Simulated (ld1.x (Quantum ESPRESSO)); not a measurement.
# PBEsol PAW dataset for erbium, scalar-relativistic all-electron reference.

* Element: erbium
* Generator: ld1.x (Quantum ESPRESSO) 7.5
* Type: PAW
* Functional: PBEsol
* Relativity: scalar-relativistic
* Frozen core: [Kr] 4d10
* Valence charge: 22
* Reference configuration: 4f12 5s2 5p6 5d0 6s2 6p0
* Partial waves: 5s (bound): rcut 1.95, rcutus 2.10 bohr; 6s (bound): rcut 1.95, rcutus 2.10 bohr; 5p (bound): rcut 2.05, rcutus 2.25 bohr; 6p (bound, empty): rcut 2.05, rcutus 2.25 bohr; 5d (bound, empty): rcut 4.20, rcutus 4.40 bohr; 5d channel at 0.6 Ry: rcut 4.20, rcutus 4.40 bohr; 4f (bound): rcut 0.65, rcutus 0.70 bohr; 4f channel at 0.25 Ry: rcut 0.65, rcutus 0.70 bohr
* Local potential: all-electron potential smoothed inside 1.40 bohr (lloc = -1)
* Core correction: a·sin(br)/r model core inside 0.65 bohr
* Augmentation charge: BESSEL, radius 0.60 bohr

All-electron outer shells of the reference configuration (PBEsol, scalar-relativistic, ld1.x):

| shell | level (eV) | outermost node (bohr) | outermost maximum (bohr) |
| --- | --- | --- | --- |
| 4p | -314.23 | 0.27 | 0.49 |
| 4d | -165.22 | 0.25 | 0.51 |
| 5s | -51.90 | 0.60 | 1.11 |
| 5p | -26.42 | 0.65 | 1.28 |
| 6s | -3.85 | 1.52 | 3.38 |
| 4f | -3.18 | – | 0.51 |
| 6p | -1.11 | 1.87 | 4.68 |
| 5d | -0.93 | 0.73 | 2.10 |

Q: Is the overlap operator S = 1 + Σ q|β⟩⟨β| positive definite (Bessel basis up to 400 Ry)?

A: No: its lowest eigenvalue is -0.122, in the p channel, so the generalised eigenproblem breaks down once the basis is large enough.

Its largest configuration-test error is -126 meV (4f12 5s2 5p6 5d0 6s0 6p0). Test run stopped at test 3 of 7 (negative rho).

The ghost test of this file was not conclusive. Its overlap operator is not positive definite in a basis up to 400 Ry (lowest eigenvalue p -0.12), so the file is unfit for use: the generalised eigenproblem breaks down once the basis is large enough, and its test numbers describe a broken file.

Time and hardware: the calculation behind this took 1.9 s (wall time) on one thread (processor not recorded).
